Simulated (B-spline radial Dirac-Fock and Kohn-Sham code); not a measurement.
## Energy-loss ionisation edge L2 of Zr

System: the free zirconium atom, configuration [Kr] 4d2 5s2. These are calculated numbers from a radial finite-basis atomic code; the model is the first Born approximation with generalised oscillator strengths from a Dirac-Hartree-Slater potential (longitudinal and transverse terms; continuum final states only, so no white lines or fine structure). The edge is taken at 2307.0 eV (tabulated value).

Edge shape dσ/dE in barn per eV:

```tsv
E − edge (eV)	120 kV, 10 mrad	300 kV, 5 mrad	300 kV, 20 mrad
1	0.186	0.147	0.520
3	0.201	0.159	0.563
6	0.215	0.170	0.602
10	0.224	0.177	0.628
15	0.226	0.179	0.636
20	0.223	0.176	0.628
30	0.214	0.170	0.606
40	0.209	0.165	0.593
50	0.206	0.163	0.587
65	0.201	0.159	0.577
80	0.195	0.154	0.563
100	0.187	0.148	0.545
125	0.178	0.142	0.526
150	0.170	0.135	0.506
200	0.154	0.122	0.469
250	0.140	0.111	0.434
300	0.127	0.101	0.402
```

For the first setting the maximum lies 15 eV above the edge. The intensity 300 eV above the edge is 56 % of the maximum.
